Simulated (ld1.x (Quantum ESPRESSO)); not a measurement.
americium PAW: all-electron and pseudo phase curves

americium, PAW, made with ld1.x (Quantum ESPRESSO) 7.5 (PBE, scalar-relativistic). Core [Xe] 4f14 5d10, reference 5f7 6s2 6p6 6d0.5 7s1.5 7p0. Waves: 6s (bound): rcut 1.75, rcutus 1.95 bohr; 7s (bound): rcut 1.75, rcutus 1.95 bohr; 6p (bound): rcut 2.40, rcutus 2.55 bohr; 7p (bound, empty): rcut 2.40, rcutus 2.55 bohr; 6d (bound): rcut 2.85, rcutus 3.15 bohr; 6d channel at 0.6 Ry: rcut 2.85, rcutus 3.15 bohr; 5f (bound): rcut 1.70, rcutus 2.00 bohr; 5f channel at 1.65 Ry: rcut 1.70, rcutus 2.00 bohr. Local part: all-electron potential smoothed inside 2.80 bohr (lloc = -2). Core correction: Bessel-smoothed model core, default radius (core density twice the valence density). Augmentation charge: BG, radius 1.25 bohr.

The phase is arctan(r·u′/u) with u = r·R(r), unwrapped; energies in Ry, scanned from -6 to 5 Ry. A pole is an energy at which the radial function vanishes at the test radius. The pseudo phase is shifted by a multiple of π to meet the all-electron one at the reference energy, and phase errors are pseudo minus all-electron; the curves can meet again beyond the range given. Levels narrower than the energy grid can be missing from the lists of poles.

| channel | radius (bohr) | reference energy (Ry) | poles, all-electron | poles, pseudo | unbroken range about the reference energy with phases within 0.05 rad | phase error 1 Ry above the reference energy (rad) |
| --- | --- | --- | --- | --- | --- | --- |
| s | 3.41 | -0.28 | -3.70, 1.30 | -3.70, 1.29 | below 3.4 | -0.000 |
| p | 3.41 | -0.07 | -1.58, 2.71 | -1.58, 2.66 | below 4.2 | -0.003 |
| d | 3.41 | -0.08 | 0.57, 4.89 | 0.57 | below 2.0 | +0.000 |
| f | 3.41 | -0.17 | -0.12, 3.01 | -0.12, 3.02 | below 4.6 | +0.001 |

The ghost test of this file was not conclusive. Its overlap operator is not positive definite in a basis up to 400 Ry (lowest eigenvalue d -2.23), so the file is unfit for use: the generalised eigenproblem breaks down once the basis is large enough, and its test numbers describe a broken file.

Phases in the d channel:

| E (Ry) | all-electron | pseudo |
| --- | --- | --- |
| -6.00 | 1.450 | 1.450 |
| -5.48 | 1.444 | 1.444 |
| -4.96 | 1.438 | 1.438 |
| -4.44 | 1.430 | 1.430 |
| -3.92 | 1.420 | 1.421 |
| -3.40 | 1.409 | 1.409 |
| -2.88 | 1.393 | 1.394 |
| -2.36 | 1.373 | 1.374 |
| -1.84 | 1.343 | 1.344 |
| -1.32 | 1.292 | 1.293 |
| -0.80 | 1.179 | 1.179 |
| -0.28 | 0.578 | 0.578 |
| 0.24 | -1.366 | -1.366 |
| 0.76 | -1.635 | -1.635 |
| 1.28 | -1.773 | -1.771 |
| 1.80 | -1.986 | -1.967 |
| 2.32 | -2.869 | -2.618 |
| 2.84 | -4.231 | -4.023 |
| 3.36 | -4.513 | -4.415 |
| 3.88 | -4.615 | -4.543 |
| 4.40 | -4.673 | -4.607 |
| 4.92 | -4.715 | -4.646 |

Timing: the run behind this took 2.4 s (wall time) on one thread (processor not recorded).
